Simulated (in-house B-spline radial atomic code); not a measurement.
## Response and correlation of Hs CV (Hs104+)

Closed shell [He] 2s2. Computed with an all-electron radial atomic-structure program (B-spline basis): Dirac-Hartree-Fock, relativistic RPA (time-dependent Dirac-Hartree-Fock) for the response and second-order many-body perturbation theory for correlation, no-pair Dirac-Coulomb Hamiltonian, finite nucleus.

Command:
```bash
python run_mb.py task.json out
```
Settings (nuclear radius in fm, box in bohr, cutoff in hartree):
```
basis_form          2
Z                   108
core_configuration  [He] 2s2
rms_radius          5.96664
mass_number         269
speed_of_light      137.036
box_radius          1.087
lmax                7
intervals           53
virtual_cutoff      291600.0
```

Time taken, with all properties: 0.3 s on 1 thread of Intel(R) Xeon(R) Platinum 8259CL CPU @ 2.50GHz, on a shared host.

```
multipole (bohr³, bohr⁵, bohr⁷)   uncoupled  coupled RPA
                         dipole  2.0071e-05   3.5814e-05
                     quadrupole  5.2951e-09   5.3451e-09
                       octupole  1.6963e-11            ?
```

(1) What is the coupled octupole polarisability?

(2) Which subshells carry the dipole polarisability?

(3) What does the dipole shielding factor come to?

Dipole polarisability at imaginary frequency:

```
u (Eh)  α(iu) (bohr³)
     0      3.581e-05
  21.5      1.255e-05
  53.8        6.3e-06
   108      4.885e-06
   161      4.309e-06
   215       3.82e-06
   323      2.969e-06
   430      2.318e-06
   538      1.838e-06
   753      1.236e-06
  1080      7.736e-07
  1610      4.436e-07
  2150      2.904e-07
  3230      1.565e-07
  5380      7.014e-08
 10800      2.178e-08
```

(4) What dispersion coefficients follow for two such ions (the dispersion part alone)?

Lowest J = 1 odd-parity excitations:

| energy (eV) | oscillator strength | leading channel | weight |
| --- | --- | --- | --- |
| 337.54 | 0.00477 | 2s1/2 → p1/2 | 1.0 |
| 9982.9 | 0.576 | 2s1/2 → p3/2 | 1.0 |
| 28742 | 0.265 | 2s1/2 → p1/2 | 1.0 |
| 31580 | 0.153 | 2s1/2 → p3/2 | 1.0 |
| 38167 | 0.0567 | 2s1/2 → p1/2 | 1.0 |
| 39337 | 0.0541 | 2s1/2 → p3/2 | 1.0 |
| 42342 | 0.0219 | 2s1/2 → p1/2 | 1.0 |
| 42929 | 0.0251 | 2s1/2 → p3/2 | 1.0 |

Second-order correlation energy by the highest angular momentum of the excited pair (hartree): s -0.04571, p -0.2832, d -0.01103, f -0.002855, g -0.001055, h -0.0004792, i -0.0002186, k -0.0001229.

(5) What is the second-order correlation energy at the partial-wave limit?

Results:

(1) 1.7073e-11 atomic units, +1 % against the uncoupled value.

(2) 2s1/2 100.0 %, 1s1/2 0.0 %.

(3) The dipole shielding factor is 0.033, against the exact N/Z = 4/108 = 0.037 of the non-relativistic theorem.

(4) C6 = (3/π)∫α(iu)²du = 2.17e-08 hartree·bohr⁶ and C8 = 7.766e-11 hartree·bohr⁸.

(5) The listed waves sum to -0.34463 hartree; extrapolating the increments as (l + 1/2)⁻⁴ gives -0.34488 hartree, -2.35 eV per electron.
